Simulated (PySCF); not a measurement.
The aim was a calculation of C2H6BO2 (SMILES CO[B]OC), doublet, geometry from GFN2-xTB with CCSD/STO-3G in PySCF.

The PySCF input:
```python
from pyscf import gto, scf, cc

mol = gto.M(
    atom='''
C     1.94644984    0.59799842    0.28473261
O     1.31633345   -0.63390703   -0.07185778
B     0.00332445   -0.81834504   -0.20905919
O    -0.87585325    0.20696569   -0.01806442
C    -2.27167056    0.13785852   -0.11124569
H     1.20515373    1.38947060    0.39223415
H     2.47657843    0.45150328    1.22710755
H     2.65933104    0.85508520   -0.50002597
H    -2.70255446   -0.03000945    0.88069122
H    -2.63289766    1.09321993   -0.49828473
H    -2.59475070   -0.66715519   -0.77797028
''',
    basis='sto-3g',
    verbose=4,
)

mf = scf.UHF(mol)
mf.kernel()

mycc = cc.CCSD(mf)
mycc.kernel()
print('E(CCSD) = %.10f' % mycc.e_tot)
mf.analyze()
```

The log (banner, timings and long lists left out):

```
Traceback (most recent call last):
  File "input.py", line 3, in <module>
  File "site-packages/pyscf/gto/mole.py", line 119, in M
  File "site-packages/pyscf/gto/mole.py", line 2604, in build
  File "site-packages/pyscf/gto/mole.py", line 2392, in nelec
RuntimeError: Electron number 39 and spin 0 are not consistent
Note mol.spin = 2S = Nalpha - Nbeta, not 2S+1
```

**Question.** Find the mistake and give the fix.

**Answer.** spin was left out for an open shell. The program stops before any SCF cycle: `RuntimeError: Electron number 39 and spin 0 are not consistent`. Mend: spin=1.
```diff
     basis='sto-3g',
+    spin=1,
 )
```
The mended run converges to -250.65235 Eh.
